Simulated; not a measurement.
All-electron atom: Cd V in [Kr] 4d6 4f2 (not the ground configuration). Calculated with a radial shooting solver on a logarithmic mesh with Libxc functionals: Dirac Kohn-Sham, PBE, spin-unpolarised, spherical densities, finite nucleus; open shells fill j = l - 1/2 first; Fermi nuclear charge, rms radius 4.6087 fm.

Unscreened Slater integrals over Kohn-Sham orbitals (hartree). Large and small components are both included. Empty in this configuration: 4f7/2.

integral            value
F0(4f5/2,4f5/2)   0.39986
F2(4f5/2,4f5/2)   0.18656
F4(4f5/2,4f5/2)   0.11653
F0(4f5/2,4d5/2)   0.51343
F2(4f5/2,4d5/2)   0.19847
F4(4f5/2,4d5/2)   0.11608
G1(4f5/2,4d5/2)   0.21601
G3(4f5/2,4d5/2)   0.12838
G5(4f5/2,4d5/2)  0.088881
F0(4f5/2,4d3/2)   0.51440
F2(4f5/2,4d3/2)   0.19764
G1(4f5/2,4d3/2)   0.21448
G3(4f5/2,4d3/2)   0.12743
F0(4f5/2,4p3/2)   0.52977
F2(4f5/2,4p3/2)   0.18434
G2(4f5/2,4p3/2)   0.13277
G4(4f5/2,4p3/2)  0.088278
F0(4f5/2,4f7/2)   0.39942
F2(4f5/2,4f7/2)   0.18641
F4(4f5/2,4f7/2)   0.11645
G2(4f5/2,4f7/2)   0.18636
G4(4f5/2,4f7/2)   0.11642
G6(4f5/2,4f7/2)  0.083650
F0(4d5/2,4d5/2)   0.81441
F2(4d5/2,4d5/2)   0.41462
F4(4d5/2,4d5/2)   0.27507
F0(4d5/2,4d3/2)   0.81814
F2(4d5/2,4d3/2)   0.41641
G2(4d5/2,4d3/2)   0.41613
G4(4d5/2,4d3/2)   0.27609
F0(4d5/2,4p3/2)   0.87773
F2(4d5/2,4p3/2)   0.44621
G1(4d5/2,4p3/2)   0.56655
G3(4d5/2,4p3/2)   0.35061
F0(4d5/2,4f7/2)   0.51242
F2(4d5/2,4f7/2)   0.19776
F4(4d5/2,4f7/2)   0.11559
G1(4d5/2,4f7/2)   0.21507
G3(4d5/2,4f7/2)   0.12782
G5(4d5/2,4f7/2)  0.088491
F0(4d3/2,4d3/2)   0.82193
F2(4d3/2,4d3/2)   0.41828
F0(4d3/2,4p3/2)   0.88248
F2(4d3/2,4p3/2)   0.44945
G1(4d3/2,4p3/2)   0.57124
G3(4d3/2,4p3/2)   0.35368
F0(4d3/2,4f7/2)   0.51338
F2(4d3/2,4f7/2)   0.19693
G3(4d3/2,4f7/2)   0.12676
G5(4d3/2,4f7/2)  0.087750
F0(4p3/2,4p3/2)   0.95906
F2(4p3/2,4p3/2)   0.50508
F0(4p3/2,4f7/2)   0.52863
F2(4p3/2,4f7/2)   0.18353
G2(4p3/2,4f7/2)   0.13202
G4(4p3/2,4f7/2)  0.087771
F0(4f7/2,4f7/2)   0.39897
F2(4f7/2,4f7/2)   0.18627
F4(4f7/2,4f7/2)   0.11638
F6(4f7/2,4f7/2)  0.083621

Timing: the run behind this took 0.13 s of wall time on one thread (processor not recorded).
